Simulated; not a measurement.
Problem. These are the eigenvalues of the occupied orbitals of an atom or ion with whole-number occupations (eV). Calculated with a radial shooting solver on a logarithmic mesh with Libxc functionals: scalar-relativistic Kohn-Sham, PBE, spin-polarised, spherical densities, finite nucleus; Fermi nuclear charge, rms radius of each element as measured or else 0.836 A^(1/3) + 0.57 fm.

1s up: -119253.8
1s down: -119253.5
2s up: -22578.36
2s down: -22578.17
2p up: -18740.55
2p down: -18740.26
3s up: -5891.890
3s down: -5891.663
3p up: -4828.622
3p down: -4828.372
3d up: -3918.166
3d down: -3917.922
4s up: -1678.237
4s down: -1677.867
4p up: -1330.427
4p down: -1330.050
4d up: -984.7500
4d down: -984.3326
4f up: -620.7037
4f down: -620.2539
5s up: -542.6191
5s down: -541.1165
5p up: -431.7897
5p down: -430.2744
5d up: -314.3726
5d down: -312.8946
6s up: -234.6575
6s down: -232.9843
6p up: -197.2304

Which element is it, and in what charge state? The configuration may be excited. Open shells, if any, are filled with parallel spins first.

Solution. Z = 93, neptunium, charge +13: Np13+ in [Kr] 4d10 4f14 5s2 5p5 5d10 6s2 6p1. The list shows which subshells hold electrons but not how many an open one holds; the 1s level, -4382.5 hartree, gives Z - s = 93.6 by -(Z - s)^2/2, which with screening and relativity narrows Z to a few neighbours, and the depths of the outer levels then fix element, charge and occupations together.

Cost: the run behind this took 0.39 s of wall time on one thread (processor not recorded).
